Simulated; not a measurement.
Reactions of C$_{2}$H$_{4}$BrFSi, SMILES `FC1C[SiH]1Br`.

Computed with an electronic-structure code on PBE0-D4/def2-TZVP structures; ΔE is electronic, products minus reactants. CCSD(T)/CBS is the MP2 limit (def2-TZVPP, def2-QZVPP) plus CCSD(T) − MP2 in def2-TZVPP, frozen cores. This one scheme is used for every species. For Br outer-core shells are correlated without core-valence functions, which leaves a few kJ/mol of doubt a bond. Scalar relativity is left out up to krypton. One conformer a species, not always the lowest.

Question: Order these by ΔE at CCSD(T)/CBS, lowest first. (An estimate is asked.)
A. `F[C@H]1C[Si@@H]1Br` + BH₃ → `B[Si@@H]1C[C@H]1F` + HBr
B. `F[C@H]1C[Si@@H]1Br` + HCl → `F[C@H]1C[Si@@H]1Cl` + HBr
C. `F[C@H]1C[Si@@H]1Br` + CH₄ → `C[Si@H]1C[C@H]1F` + HBr
D. `F[C@H]1C[Si@@H]1Br` + `OB(F)F` → `F[C@H]1C[Si@@H]1F` + `OB(F)Br`
E. `F[C@H]1C[Si@@H]1Br` → `F[Si]1(Br)CC1`
F. `F[C@H]1C[Si@@H]1Br` + H₂ → `Br[SiH]1CC1` + H–F
G. `F[C@H]1C[Si@@H]1Br` → `C=C[SiH](F)Br`
H. `F[C@H]1C[Si@@H]1Br` + H–F → `F[C@H]1C[Si@@H]1F` + HBr

Answer: G (-291.3 kJ/mol), E (-230.2 kJ/mol), F (-128.4 kJ/mol), H (-27.3 kJ/mol), B (+1.1 kJ/mol), D (+37.6 kJ/mol), A (+84.5 kJ/mol), C (+94.2 kJ/mol).

Largest T1 diagnostic: 0.017, for `B[Si@@H]1C[C@H]1F`.

Wall-clock times of runs on species here: MP2/def2-QZVPP single point (9 runs), 6.5 to 27 s each. They ran on 2 to 4 threads of various AMD EPYC, Arm Neoverse and Intel Xeon processors (where recorded), plus one NVIDIA H100 GPU for one of the runs. Some shared hosts and GPUs; development build.
